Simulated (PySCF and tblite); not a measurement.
Results of a calculation; reference values are marked as such.
C7H15B, numbered as in [CH3:1][CH2:2][B:3]1[CH2:4][CH2:5][CH2:6][CH2:7][CH2:8]1.

Conformers came from 90 starts (ETKDG and KDG, UFF, GFN2-xTB); geometries are PBE0-D3(BJ)/def2-SVP. Free energies are B3LYP-D3(BJ)/def2-SVPD (IEF-PCM, chloroform) single points with GFN2-xTB rigid-rotor and vibrational terms (modes under about 100 cm⁻¹ blended into free rotors). Symmetry numbers and mirror images are counted. Conformers within 3 kcal/mol (GFN2-xTB free energy) were kept, 6 at most. GIAO shieldings: PBE0/pcSseg-1 (IEF-PCM, chloroform). Shifts are against TMS (¹H), TMS (¹³C), BF3·OEt2 (¹¹B) at the same level. Run with PySCF (density fitting) and tblite.

List the conformer-averaged shifts at 298.15 K.

¹H: 1.51 (H5/H7, 4H), 1.45 (H6, 2H), 1.16 (H4/H8, 4H), 1.09 (H2, 2H), 0.95 (H1, 3H) ppm. ¹³C: 30.4 (C6), 27.9 (C4/C8), 26.9 (C5/C7), 24.2 (C2), 9.7 (C1) ppm. ¹¹B: 86.4 (B3) ppm.

How do the conformers differ?

Torsions listed: C1–C2–B3–C4. The 6-ring runs over atoms 3–4–5–6–7–8. Of a mirror pair one member is shown.
```csv
conformer,shape,weight %
1,"6-ring flattened chair (ring torsions 42, -60, 59, -40, 24, -25°); 164°",86.6
2,"6-ring flattened chair (ring torsions -41, 60, -60, 41, -24, 24°); 91°",13.2
3,"6-ring twist-boat (ring torsions -57, 36, 22, -56, 34, 21°); 10°",0.3
```

```tsv
signal	1	2	3	average
H1	0.96	0.85	1.02	0.95
H2	1.11	0.96	1.29	1.09
H4/H8	1.16	1.16	1.06	1.16
H5/H7	1.50	1.51	1.38	1.51
H6	1.45	1.45	1.62	1.45
C1	10.0	7.7	10.7	9.7
C2	24.5	21.6	24.1	24.2
C4/C8	27.8	28.9	24.2	27.9
C5/C7	26.8	27.4	18.8	26.9
C6	30.4	30.1	23.2	30.4
B3	86.7	85.0	91.1	86.4
```

Shifts are unscaled: against experiment ¹³C can be off by 15 ppm or more and ¹H by 0.8 ppm.

Time and hardware: the calculation behind this (23 atoms in its input) needed 9.8 min on one thread of Intel Xeon. The host was shared with other jobs, which can slow a run.
